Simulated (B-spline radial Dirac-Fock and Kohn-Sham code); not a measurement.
**Th⁷⁴⁺: eigenvalues, ΔSCF and the reference**

System: the Th⁷⁴⁺ ion, [Ne] 3s2 3p4.

The density-functional columns are spherical, spin-unpolarised Dirac-Kohn-Sham results without Breit or QED terms: −ε is minus the orbital energy of the initial state and ΔSCF the difference of two total energies. The reference in the last column comes from Dirac-Fock (average of configuration) total-energy differences with a finite nucleus, the Breit interaction including its frequency dependence, and self-energy and vacuum-polarisation corrections. All numbers are from a radial finite-basis atomic code, in eV; a selection of levels is shown. For the 1s level of heavy atoms much of the gap between ΔSCF and the reference is the Breit and QED part, -679.0 eV here; for other levels the error of the functional can be larger.

```
level    LDA −ε  LDA ΔSCF  Dirac-Fock
   1s  116250.0  117058.2    116380.9
   2s   26717.7   26915.9     26926.3
2p1/2   26079.4   26325.4     26212.0
   3s   10650.9   10732.3     10726.8
   3p    9785.9    9867.5      9845.8
```

Values without a named source are computed, but for edge energies of neutral atoms, which are taken from tables.
